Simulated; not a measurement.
cyclo-(H2SiNMe)2 (C₂H₁₀N₂Si₂). The state is a singlet with charge 0. Geometry r2SCAN-D4/def2-SVP.

```tsv
atom	x (Å)	y (Å)	z (Å)
Si1	0.1577	1.2126	0.3400
H2	-0.7272	1.9591	1.2956
H3	1.2149	2.1796	-0.1048
N4	-0.6672	0.3506	-0.9441
C5	-1.5536	0.7679	-2.0058
Si6	-0.1370	-1.2109	-0.3555
H7	0.7068	-2.0087	-1.3052
H8	-1.2182	-2.1315	0.1311
N9	0.7365	-0.3442	0.8930
C10	1.5432	-0.7703	2.0132
H11	-1.6142	0.0004	-2.7955
H12	-1.1949	1.6918	-2.4929
H13	-2.5874	0.9592	-1.6579
H14	2.2901	-1.5278	1.7148
H15	2.1071	0.0767	2.4378
H16	0.9434	-1.2048	2.8361
```

Estimate the orbital energies around the gap (eV) with HF/STO-3G, PBE-D4/def2-TZVP, BLYP-D4/def2-TZVP, PBE0-D4/def2-SVP, PBE0-D4/def2-TZVP.


| orbital | HF/STO-3G | PBE-D4/def2-TZVP | BLYP-D4/def2-TZVP | PBE0-D4/def2-SVP | PBE0-D4/def2-TZVP |
| --- | --- | --- | --- | --- | --- |
| HOMO−5 | -11.98 | -8.65 | -8.54 | -10.08 | -10.11 |
| HOMO−4 | -11.20 | -8.01 | -7.94 | -9.34 | -9.38 |
| HOMO−3 | -9.84 | -7.73 | -7.60 | -9.08 | -9.08 |
| HOMO−2 | -9.34 | -7.39 | -7.28 | -8.68 | -8.70 |
| HOMO−1 | -6.97 | -5.71 | -5.60 | -6.87 | -6.99 |
| HOMO | -6.97 | -5.20 | -5.05 | -6.39 | -6.52 |
| LUMO | 10.89 | -1.33 | -1.17 | -0.07 | -0.47 |
| LUMO+1 | 12.43 | 0.25 | 0.37 | 1.76 | 1.11 |
| LUMO+2 | 13.91 | 0.35 | 0.46 | 1.91 | 1.18 |
| LUMO+3 | 14.76 | 0.77 | 0.74 | 2.15 | 1.58 |
| LUMO+4 | 14.80 | 1.11 | 1.15 | 2.87 | 2.04 |
| LUMO+5 | 15.61 | 1.28 | 1.32 | 2.95 | 2.06 |

Run times: 5 timed runs behind this (inputs of 16 atoms) took 0.35 to 6 s of wall time each (median 3.7 s), on 2 threads of AMD EPYC 7R13. For example: PBE0-D4/def2-SVP single point, 2.9 s; BLYP-D4/def2-TZVP single point, 3.7 s; PBE-D4/def2-TZVP single point, 4.8 s; PBE0-D4/def2-TZVP single point, 6 s. The times give a sense of scale, and aren't a controlled comparison. The hosts were shared, so the times are rough. The program was a development build.
